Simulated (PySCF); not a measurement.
Below is a simulated gas-phase C 1s photoelectron spectrum of trans-Ti(NCMe)2F4, `CC#[N]->[Ti]([F])([F])([F])([F])<-[N]#CC`.

Every computed line was given a Gaussian of 0.5 eV full width at half maximum and an area set by the number of equivalent atoms; the highest printed point is 100. Computed with delta-SCF UKS SCAN, pcX-2 on the ionised atom (unc-x2c-TZVPall on a metal), pcseg-1 elsewhere, spin-free X2C (PySCF 2.14.0).

binding energy (eV), intensity and a bar:
```
    292.5          0 
    292.6          1 
    292.7          4 #
    292.8         10 ###
    292.9         24 #######
    293.0         47 ##############
    293.1         73 ######################
    293.2         94 ############################
    293.3        100 ##############################
    293.4         88 ##########################
    293.5         64 ###################
    293.6         38 ###########
    293.7         19 ######
    293.8          7 ##
    293.9          2 #
    294.0          1 
    294.1          0
```

Question: How many maxima does the curve show, and how many computed lines lie under it?

Answer: The curve has 1 maximum (at 293.3 eV). Under it lie 2 lines from 2 inequivalent carbon sites. At this width some lines have no maximum of their own.

Question: Decompose the envelope and assign each component. Bonds: Ti1–N2, Ti1–N8, Ti1–F14, Ti1–F15, Ti1–F16, Ti1–F17, N2–C3, C3–C4, N8–C9, C9–C10. Hydrogens: H5, H6, H7 on C4; H11, H12, H13 on C10.

Answer: 
| position (eV) | relative area | line | atoms | environment |
| --- | --- | --- | --- | --- |
| 293.20 | 2 | C 1s | C4/C10 | carbon bonded to C and 3 H |
| 293.36 | 2 | C 1s | C3/C9 | carbon bonded to C and N |

Question: Above which line width would these two lines show one maximum?

Answer: Two equal Gaussians merge once their distance is under 2σ = FWHM/1.177. With 0.16 eV between them that is a full width over 0.19 eV.

The 2 C 1s values lie within 0.16 eV of each other; Gaussian lines of 0.5 eV full width would blend them into one maximum.

No satellites, vibrations or lifetime broadening are included. One atom of each set of topologically equivalent atoms was ionised and stands for the set; in this conformer not all members are related by symmetry, and their own values weren't computed. Geometry: PBE0-D3(BJ)/def2-SVP; no solvent, vibrations or thermal averaging. Metal 2p energies of this one-determinant scheme are less reliable than its 1s energies.

Hardware: Intel Xeon 6975P-C, 2 threads, no GPU, shared host with 192 logical CPUs at a one-minute load of 152. Cost: 73 s wall, 3.0 min CPU, 1.4 GiB resident at most.
